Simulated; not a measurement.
trans-MnH(PMe3)(CO)4 (C₇H₁₀MnO₄P) was relaxed with PBE-D4 (def2-SVP) in these states: neutral quintet, neutral singlet, neutral triplet. The geometries follow in no particular order.

A:

```xyz
23

Mn   -0.203    1.610    0.048
H    -0.440    3.161    0.087
P     0.110   -0.760   -0.020
C    -0.951   -1.697    1.158
C    -0.276   -1.528   -1.648
C     1.801   -1.394    0.350
H    -0.758   -2.787    1.108
H    -2.015   -1.497    0.921
H    -0.758   -1.333    2.186
H    -1.336   -1.327   -1.899
H     0.354   -1.057   -2.429
H    -0.097   -2.622   -1.639
H     2.515   -0.955   -0.375
H     2.097   -1.059    1.363
H     1.857   -2.500    0.297
C     1.507    2.095    0.476
O     2.582    2.447    0.748
C    -1.983    1.584   -0.369
O    -3.116    1.607   -0.631
C     0.260    1.786   -1.894
O     0.418    2.510   -2.792
C    -0.648    1.552    2.001
O    -0.920    2.164    2.953
```

B:

Cartesian coordinates in Å:
```
Mn -0.486 -0.256 -1.510
H -0.906 -0.473 -3.000
P 0.174 0.089 0.631
C 1.839 -0.592 1.042
C 0.342 1.864 1.108
C -0.869 -0.584 1.994
H 2.127 -0.368 2.089
H 2.589 -0.155 0.354
H 1.828 -1.689 0.888
H 1.057 2.358 0.422
H -0.642 2.361 0.998
H 0.697 1.976 2.153
H -1.887 -0.154 1.929
H -0.955 -1.683 1.886
H -0.432 -0.345 2.984
C -1.952 -1.151 -0.905
O -2.880 -1.719 -0.493
C 1.008 0.656 -2.000
O 1.974 1.245 -2.276
C -1.514 1.192 -1.869
O -2.187 2.087 -2.185
C 0.303 -1.828 -1.940
O 0.772 -2.830 -2.301
```

C:

```xyz
23

Mn   -0.809   -1.259   -0.919
H    -1.164   -2.527   -1.842
P     0.443    0.603    0.439
C    -0.063    2.293   -0.093
C    -0.003    0.571    2.226
C     2.286    0.685    0.452
H     0.376    3.085    0.547
H    -1.168    2.358   -0.055
H     0.251    2.451   -1.144
H    -1.108    0.597    2.314
H     0.352   -0.380    2.671
H     0.432    1.425    2.784
H     2.687   -0.268    0.850
H     2.650    0.798   -0.588
H     2.666    1.527    1.066
C     0.907   -2.016   -1.547
O     1.689   -2.690   -2.075
C    -2.602   -0.485   -0.274
O    -3.754   -0.652   -0.357
C    -0.822   -2.523    0.668
O    -1.064   -3.557    1.137
C    -0.937   -0.086   -2.574
O    -1.245    0.049   -3.686
```

Judge from the bond lengths which geometry belongs to which state (an estimate).

A is the neutral triplet (Mn1–P3 2.391 Å, Mn1–C18 1.828 Å, Mn1–C22 2.004 Å); B is the neutral singlet (Mn1–P3 2.267 Å, Mn1–C18 1.818 Å, Mn1–C22 1.811 Å); C is the neutral quintet (Mn1–P3 2.623 Å, Mn1–C18 2.057 Å, Mn1–C22 2.033 Å).

The restricted singlet is unstable towards broken spin symmetry in Hartree–Fock (as tested in another run); at PBE-D4/def2-SVP this wasn't settled. At PBE0-D4/def2-SVP a singlet lies 2.32 eV below the neutral triplet. At PBE0-D4/def2-SVP a singlet lies 3.68 eV below the neutral quintet. The name describes the singlet; other states may take another shape.

Time and hardware: 3 timed runs behind this (PBE-D4/def2-SVP relaxation; inputs of 23 atoms) took 34 s to 2.1 min of wall time each, on 6 threads of Intel Xeon at 2.7 GHz. Launch command: `dft run in.yaml --threads 6 --pin off --events-out ev --progress --plain --max-ram 7833MiB`. The hosts were shared, so the times are rough. The program was a development build.
